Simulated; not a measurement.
Coulomb parameter of the 5f shell of the einsteinium ion Es2+ in the model configuration [Rn] 5f10 6d1, as a second difference U = [E(n + 0.5) + E(n - 0.5) - 2 E(n)] / (0.5)^2 with all orbitals relaxed. "Bare": the charge of the atom changes with n. "Screened": the 6d shell takes up the change at fixed total charge, which measures U(5f,5f) + U(6d,6d) - 2 U(5f,6d). All-electron calculation, scalar-relativistic Kohn-Sham, PBE, spin-unpolarised, spherical densities, finite nucleus; Fermi nuclear charge, rms radius 5.85 fm (estimated from 0.836 A^(1/3) + 0.57 fm). Program: a radial shooting solver on a logarithmic mesh with Libxc functionals.

| case | configuration | E - E(n) (eV) |
|---|---|---|
| start | [Rn] 5f10 6d1 | 0.000 |
| bare +0.5 | [Rn] 5f10.5 6d1 | -10.006 |
| bare -0.5 | [Rn] 5f9.5 6d1 | 13.568 |
| screened +0.5 | [Rn] 5f10.5 6d0.5 | -4.082 |
| screened -0.5 | [Rn] 5f9.5 6d1.5 | 4.843 |

U(bare) = 14.248 eV, U(screened by 6d) = 3.042 eV, against the Slater integral F0(5f,5f) = 22.562 eV with frozen orbitals.

Cost: 5 timed runs behind this needed 0.14 to 0.15 s of wall time each (median 0.14 s), on one thread (processor not recorded).
